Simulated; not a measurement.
Consider the isomerisation: `CC1[SiH2][SiH2]1` → `[SiH3]/C=C/[SiH3]`.

Program: an electronic-structure code. Geometries: PBE0-D4/def2-TZVP. ΔE: electronic, gas phase. CCSD(T)/CBS is the MP2 limit (def2-TZVPP, def2-QZVPP) plus CCSD(T) − MP2 in def2-TZVPP, frozen cores. This one scheme is used for every species. DFT in def2-TZVPP. B3LYP here is the variant with VWN-RPA as its local correlation; programs differ in this.

`CC1[SiH2][SiH2]1`:

```xyz
12

C    -0.428    1.540    0.018
C     0.424    0.302    0.223
Si    0.588   -1.040   -1.117
Si   -0.297   -1.310    0.933
H    -1.393    1.292   -0.431
H    -0.635    2.046    0.966
H     0.061    2.259   -0.646
H     1.396    0.521    0.671
H     1.957   -1.462   -1.497
H    -0.316   -0.885   -2.283
H    -1.772   -1.330    1.090
H     0.415   -1.933    2.074
```

`[SiH3]/C=C/[SiH3]`:

Cartesian coordinates in Å:
```
Si -1.938 -1.186 -0.373
C -0.658 0.092 0.077
C 0.658 -0.091 -0.078
Si 1.938 1.186 0.373
H -2.879 -0.649 -1.393
H -1.249 -2.386 -0.916
H -2.738 -1.570 0.822
H -1.002 1.041 0.491
H 1.002 -1.041 -0.492
H 2.743 1.566 -0.819
H 1.248 2.388 0.910
H 2.874 0.650 1.398
```

```
             level  ΔE (eV)
           ωB97M-V    -0.31
            r2SCAN    -0.17
             B3LYP    -0.45
SCS-MP2/def2-TZVPP    -0.45
    MP2/def2-QZVPP    -0.29
SCS-MP2/def2-QZVPP    -0.44
      HF/CBS(def2)    -0.82
    CCSD/CBS(def2)    -0.38
```

Task: What does CCSD(T)/CBS give? (An estimate is asked.)

Result: Computed: -0.34 eV. The listed levels differ from it by 0.03, 0.17, -0.11, -0.11, 0.05, -0.10, -0.48, -0.04 eV.

Largest T1 diagnostic among the species: 0.012.

In def2-TZVPP, CCSD(T) changes the Hartree–Fock value by +0.44 eV (the triples alone add +0.04 eV) and MP2 changes it by +0.50 eV. The D4 term adds +0.03 eV with B3LYP and +0.02 eV with PBE0; it sums over pairs of atoms, weighted by their polarisabilities, and B3LYP, whose exchange is more repulsive, gets the larger term.

CCSD(T)/CBS has its own doubt, a few kJ/mol and more with outer-core shells, so smaller differences from it don't rank the levels.

Wall-clock times of runs on species here (12 atoms): PBE0-D4/def2-TZVPP single point (2 runs), 3.6 to 3.9 s each on 2 to 4 threads; B97M-V/def2-TZVPP single point, 9 s on 2 threads; MP2/def2-QZVPP single point, 21 s on 4 threads; PBE0-D4/def2-TZVP relaxation (2 runs), 14 to 29 s each on 2 to 4 threads, plus one NVIDIA H100 GPU for one of the runs; PBE0-D4/def2-TZVP vibrational analysis, 58 s on one NVIDIA H100 GPU, with 2 threads; CCSD(T)/def2-QZVPP single point, 1.9 min on one NVIDIA H100 GPU, with 2 threads. They ran on AMD EPYC 7R13 or AMD EPYC 7R43. The hosts and some GPUs were shared with other jobs. The program was a development build.
